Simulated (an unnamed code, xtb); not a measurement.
Two isomers of C2H5BN−

We compare a, `[BH3-]CC#N`, a singlet, with b, `[BH2-]=NC=C`, a singlet. Both are isolated ions in the gas phase, relaxed with B3LYP-D3(BJ)/def2-SVPD, each in the lowest conformer that the search found.

Quicker runs give these differences E(b) − E(a): GFN2-xTB +7.9 kcal/mol; HF/STO-3G +44.6 kcal/mol (at GFN2-xTB geometries); r2SCAN-D4/def2-SVPD +7.3 kcal/mol (at GFN2-xTB geometries).

Question: Estimate E(b) − E(a) at the level CCSD(T)/def2-SVPD + ΔMP2/def2-TZVPPD.

Answer: Calculated at CCSD(T)/def2-SVPD + ΔMP2/def2-TZVPPD: E(b) − E(a) = +13.7 kcal/mol, so structure a lies lower.

Level by level:

```
                               level                geometry  E(b) − E(a) (kcal/mol)  departure from the last row (kcal/mol)  job, with rough time for the two
                            GFN2-xTB                GFN2-xTB                      +7.9                                    −5.8                      optimisation
                           HF/STO-3G                GFN2-xTB                     +44.6                                   +30.9               single point, 0.3 s
                 r2SCAN-D4/def2-SVPD                GFN2-xTB                      +7.3                                    −6.4               single point, 7.8 s
              B3LYP-D3(BJ)/def2-SVPD  B3LYP-D3(BJ)/def2-SVPD                      +6.9                                    −6.9                optimisation, 26 s
                        HF/def2-SVPD  B3LYP-D3(BJ)/def2-SVPD                     +11.8                                    −1.9           part of the CCSD(T) run
                       MP2/def2-SVPD  B3LYP-D3(BJ)/def2-SVPD                     +14.2                                    +0.5           part of the CCSD(T) run
                   CCSD(T)/def2-SVPD  B3LYP-D3(BJ)/def2-SVPD                     +13.0                                    −0.7                      single point
CCSD(T)/def2-SVPD + ΔMP2/def2-TZVPPD  B3LYP-D3(BJ)/def2-SVPD                     +13.7                                                        single point, 27 s
```

As drawn, b has 1 B=N, 1 C–N, 1 C=C, 1 C–H in place of 1 C–B, 1 C–C, 1 C≡N, 1 B–H.

None of the levels shown reverses the order. The largest departure from CCSD(T)/def2-SVPD + ΔMP2/def2-TZVPPD is that of HF/STO-3G, 30.9 kcal/mol. The last row adds to CCSD(T) the change of the MP2 difference between the two basis sets, here +0.7 kcal/mol.

With harmonic frequencies from B3LYP-D3(BJ)/def2-SVPD (ideal gas, rigid rotor, one conformer each, 298.15 K, 1 atm): the zero-point term adds +1.2 kcal/mol; ΔH is +14.9 and ΔG +15.2 kcal/mol.

The correlated steps freeze 4 core orbitals. Programs: unnamed code, xtb 6.7.1; the last row on 2 threads of Intel(R) Xeon(R) Platinum 8259CL CPU @ 2.50GHz (Skylake/Cascade Lake) on a shared host.
